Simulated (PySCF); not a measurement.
A survey of 29Si NMR shifts

Computed data (PySCF 2.14): σ from GIAO-PBE0/pcSseg-1, GFN2-xTB geometry. Relativity neglected, averaged over atoms made equivalent by symmetry, fast rotation or ring inversion, no solvent, one computed conformer.

Shieldings were converted by a linear fit to measured shifts: 29Si: δ = 279.94 − 0.822σ (rms 8.9 ppm, 72 shifts, 25.8 ppm with the 6 outliers that the fit left out vs TMS, solution or neat liquid). Occasional misses reach two or three times the rms, and more in compound classes unlike the fitted ones.

Q: Give the 29Si shifts of `C#C[SiH2]/C=C\S[SiH3]`, `O=C1C=CC=C(C[SiH3])C1=O`, `N[SiH2]NCCCC(F)(F)F`, `[SiH3]CP`, `[SiH3]c1ccsc1[SiH3]`, `CO[C@H]1CN([SiH3])N=C1C`.

A: 
```
                                        compound                      environment  δ (ppm)
[CH:1]#[C:2][SiH2:3]/[CH:4]=[CH:5]\[S:6][SiH3:7]    Si7: silicon bonded to S, 3 H    -50.8
[CH:1]#[C:2][SiH2:3]/[CH:4]=[CH:5]\[S:6][SiH3:7]  Si3: silicon bonded to 2 C, 2 H    -74.6
                         O=C1C=CC=C(C[SiH3])C1=O         silicon bonded to C, 3 H    -54.3
                             N[SiH2]NCCCC(F)(F)F       silicon bonded to 2 N, 2 H    -33.8
                                        [SiH3]CP         silicon bonded to C, 3 H    -56.1
   [SiH3:1][c:2]1[cH:3][cH:4][s:5][c:6]1[SiH3:7]    Si1: silicon bonded to C, 3 H    -73.4
   [SiH3:1][c:2]1[cH:3][cH:4][s:5][c:6]1[SiH3:7]    Si7: silicon bonded to C, 3 H    -74.9
                         CO[C@H]1CN([SiH3])N=C1C         silicon bonded to N, 3 H    -53.0
```

Q: Order these by 29Si shift, lowest first.
A. O=S(=O)(Cl)CC([SiH3])[SiH3]
B. CCN[SiH2]NCC(F)(F)F
C. O=CC1=C[SiH2]C1=O
D. C=C=C(C#CC)C(=O)[SiH2]O

A: A (-56.5 ppm, silicon bonded to C, 3 H), D (-47.0 ppm, silicon bonded to C, O, 2 H), B (-33.6 ppm, silicon bonded to 2 N, 2 H), C (-19.1 ppm, silicon bonded to 2 C, 2 H, in a 4-membered ring).

Time and hardware: 10 timed runs behind this (PBE0/pcSseg-1 NMR shielding; inputs of 10 to 21 atoms) needed 20 to 76 s of wall time each (median 58 s), on one thread of various Arm Neoverse and Intel Xeon processors (where recorded). Some hosts were shared with other jobs.
